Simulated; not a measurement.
Polarisability of the mendelevium ion Md6+, [Rn] 5f9, at imaginary frequency. Calculated with a radial shooting solver on a logarithmic mesh with Libxc functionals: scalar-relativistic Kohn-Sham, LDA (Slater exchange, VWN5 correlation), spin-unpolarised, spherical densities, finite nucleus; Fermi nuclear charge, rms radius 5.89 fm (estimated from 0.836 A^(1/3) + 0.57 fm). Response by self-consistent Sternheimer equations with the Hartree and adiabatic LDA kernel, the relativistic mass of each level held fixed and spin-orbit coupling left out.

| w (hartree) | alpha1(iw) (bohr^3) |
|---|---|
| 0.00266 | 3.597 |
| 0.0143 | 3.597 |
| 0.0360 | 3.596 |
| 0.0697 | 3.592 |
| 0.118 | 3.583 |
| 0.186 | 3.561 |
| 0.280 | 3.516 |
| 0.413 | 3.427 |
| 0.605 | 3.257 |
| 0.892 | 2.949 |
| 1.35 | 2.450 |
| 2.12 | 1.769 |
| 3.59 | 1.040 |
| 6.94 | 0.4439 |
| 17.5 | 0.1060 |

Static values: alpha1 = 3.597 bohr^3 (0.5331 angstrom^3; uncoupled 6.782). C6 = 20.89, triple-dipole C9 = 53.17 atomic units. One-pole (London) frequency 4 C6 / (3 alpha1^2) = 2.152 hartree, against 3.334 for minus the highest occupied eigenvalue.

Time and hardware: the calculation behind this took 1.1 s on one thread (processor not recorded).
